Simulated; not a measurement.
Basis sets compared for [OsCp(C5H4Cl)]+ (C₁₀H₉ClOs⁺). Charge 1, multiplicity 2. Geometry PBE-D4/def2-SVP. The program on 2 threads of AMD EPYC 7R13 on a shared host and a share (18 GiB) of an NVIDIA H100 80GB HBM3; times are rough, and most runs start from earlier orbitals.

```xyz
21

Os    0.022    0.003    0.185
C     1.942   -0.728   -0.692
C     0.826   -1.374   -1.346
C     0.109   -2.163   -0.370
C     0.758   -1.976    0.892
C     1.893   -1.086    0.695
H     2.689   -0.081   -1.168
H     0.576   -1.293   -2.411
H    -0.772   -2.789   -0.561
H     0.448   -2.429    1.843
H     2.598   -0.752    1.467
C    -1.075    1.621    1.278
Cl   -0.937    1.741    2.978
C    -2.023    0.777    0.588
C    -1.723    0.902   -0.816
C    -0.581    1.779   -0.970
C    -0.153    2.213    0.336
H    -2.848    0.220    1.046
H    -2.283    0.423   -1.629
H    -0.123    2.082   -1.920
H     0.657    2.912    0.574
```

In the def2 sets Os takes a core potential; there is no spin–orbit coupling. Single mean-field runs in def2-TZVP are fitted with def2-universal-jkfit.

```csv
level,functions,energy (Eh),HOMO (eV),LUMO (eV),wall time
PBE-D4/def2-SVP,235,-936.1223,-9.88,-9.22,8 s
PBE0-D4/def2-SVP,235,-936.1358,-11.13,-8.26,8 s
```

Task: Estimate the rows for PBE-D4/def2-TZVP, PBE0-D4/def2-TZVP.

Result: 
```csv
level,functions,energy (Eh),HOMO (eV),LUMO (eV),wall time
PBE-D4/def2-TZVP,441,-936.7092,-9.79,-9.13,7 s
PBE0-D4/def2-TZVP,441,-936.7221,-11.05,-8.10,8.5 s
```
